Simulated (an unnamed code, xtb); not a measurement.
CH5FGe2: 8 structures ranked

8 gas-phase structures of CH5FGe2, found in a search over its isomers (lower ones may exist). Each was relaxed with GFN2-xTB; where two conformers were screened, the lower at r2SCAN-D4/def2-SVP is listed:

A. `[CH3][GeH2][Ge][F]`, a triplet
B. `[CH3][GeH2][Ge][F]`, a singlet
C. a singlet given by its coordinates
D. `[CH3][Ge][GeH2][F]`, a triplet
E. a singlet given by its coordinates
F. `[F][Ge][CH2][GeH3]`, a singlet
G. `[CH3][Ge@H]([F])[GeH]`, a triplet
H. `[F][GeH2][CH2][GeH]`, a singlet

E (Å):

```yaml
atoms:
  - { symbol: C, position_ang: [-1.7537, 1.7537, 2.5525] }
  - { symbol: F, position_ang: [1.0494, 4.1920, 1.6413] }
  - { symbol: Ge, position_ang: [-0.7641, 1.6743, 0.7994] }
  - { symbol: Ge, position_ang: [0.7504, 3.5713, -0.0462] }
  - { symbol: H, position_ang: [-1.8551, 0.7614, 2.9890] }
  - { symbol: H, position_ang: [-2.7469, 2.1712, 2.4045] }
  - { symbol: H, position_ang: [-1.2050, 2.3835, 3.2486] }
  - { symbol: H, position_ang: [-1.9268, 1.0382, -0.0873] }
  - { symbol: H, position_ang: [-1.1581, 3.6232, 0.1043] }
```

Close contacts (Å): C1–Ge3 2.01, F2–Ge4 1.82, Ge3–Ge4 2.57, C1–H5 1.09, C1–H6 1.09, C1–H7 1.09, Ge3–H8 1.59, Ge3–H9 2.11, Ge4–H9 1.92.

C (Å):

```yaml
atoms:
  - { symbol: C, position_ang: [-0.1956, 0.4353, -0.8682] }
  - { symbol: F, position_ang: [2.7816, -1.0805, -0.5256] }
  - { symbol: Ge, position_ang: [-0.4932, -0.3295, 0.9725] }
  - { symbol: Ge, position_ang: [2.2436, -1.6381, 1.1137] }
  - { symbol: H, position_ang: [1.2907, -0.0099, 1.5268] }
  - { symbol: H, position_ang: [-0.2981, 1.5209, -0.8388] }
  - { symbol: H, position_ang: [0.4138, -1.9456, 0.5791] }
  - { symbol: H, position_ang: [-0.9524, 0.0524, -1.5541] }
  - { symbol: H, position_ang: [0.7856, 0.1912, -1.2654] }
```

Close contacts (Å): C1–Ge3 2.02, F2–Ge4 1.81, Ge3–Ge4 3.04, C1–H6 1.09, C1–H8 1.09, C1–H9 1.09, Ge3–H5 1.90, Ge3–H7 1.89, Ge4–H5 1.93, Ge4–H7 1.93.

Problem. Make a reasoned guess at their ranking by r2SCAN-D4/def2-SVP single-point energy.

Solution. Calculated order at r2SCAN-D4/def2-SVP: B (0.0), F (2.7), E (10.0), C (10.9), H (16.9), G (25.4), A (27.3), D (27.9) kcal/mol. Less than 1 kcal/mol parts E and C; A and D, so the order within those pairs means little.

Energies above the lowest of each column, in kcal/mol; the last columns are at PBE0-D3(BJ)/def2-SVP geometries and were run for some of them only (a dash: not run or not comparable):

| structure | GFN2-xTB | HF/STO-3G | r2SCAN-D4/def2-SVP | PBE0-D3(BJ)/def2-SVP | CCSD(T)/def2-SVP + ΔMP2/def2-TZVPP |
| --- | --- | --- | --- | --- | --- |
| B | 3.1 | 0.0 | 0.0 | 0.0 | 0.0 |
| F | 9.5 | 0.0 | 2.7 | 3.5 | 1.1 |
| E | 2.4 | 59.2 | 10.0 | relaxes to B | – |
| C | 0.0 | 75.2 | 10.9 | – | – |
| H | 28.1 | 20.3 | 16.9 | – | – |
| G | – | 25.3 | 25.4 | – | – |
| A | – | 29.9 | 27.3 | – | – |
| D | – | 23.9 | 27.9 | – | – |

CCSD(T)/def2-SVP + ΔMP2/def2-TZVPP puts B lowest of those it was run on; GFN2-xTB picks C. Some further structures that were screened fall inside this span and aren't listed. Flexible structures stand in one conformer each, not always the lowest. Frequencies (PBE0-D3(BJ)/def2-SVP) were run for B, F alone. GFN2-xTB has no spin polarisation and isn't compared across spin states. Open shells are spin-unrestricted. ΔMP2 is the change of the MP2 energy from the smaller to the larger basis.

Over these structures GFN2-xTB departs from r2SCAN-D4/def2-SVP by 7.8 kcal/mol on average once a common shift is removed. The r2SCAN-D4/def2-SVP energy: about 4.5 s on a shared host (unnamed code).

Hardware used for the timed runs behind this: 2 threads of Arm Neoverse N1. The machines were shared, and the unnamed code was a development build.
